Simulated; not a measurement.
Kinetic energies: the exact non-interacting value of the Kohn-Sham orbitals and orbital-free approximations, as 100 (|E| - |E exact|)/|E exact|, negative where the magnitude is too small. Species: Hs2+ [Rn] 5f14 6d5 7s1; Ca [Ar] 4s2. Calculated with a radial shooting solver on a logarithmic mesh with Libxc functionals: non-relativistic Kohn-Sham, exchange-only B88, spin-polarised, spherical densities, point nucleus. Every spin shell is full or empty, so the densities are truly spherical. Functionals are evaluated on that one density, not self-consistently.

exact (hartree): Hs2+ 37553.5; Ca 676.753
Thomas-Fermi: Hs2+ -4.18; Ca -6.95
TF + vW: Hs2+ +27.81; Ca +49.70
TF + vW/5: Hs2+ +2.22; Ca +4.38
LC94: Hs2+ +0.04; Ca +0.08
APBEK: Hs2+ +0.06; Ca +0.20
revAPBEK: Hs2+ +0.17; Ca +0.51
Perdew 92: Hs2+ -0.62; Ca -0.64
Thakkar: Hs2+ -0.85; Ca -0.21
LKT: Hs2+ +14.23; Ca +27.90
PG1: Hs2+ +11.06; Ca +22.40
DePristo-Kress: Hs2+ -0.19; Ca +0.01

Timing: of two timed runs behind this, the shorter took 0.22 s of wall time and the longer 0.51 s, on one thread (processor not recorded).
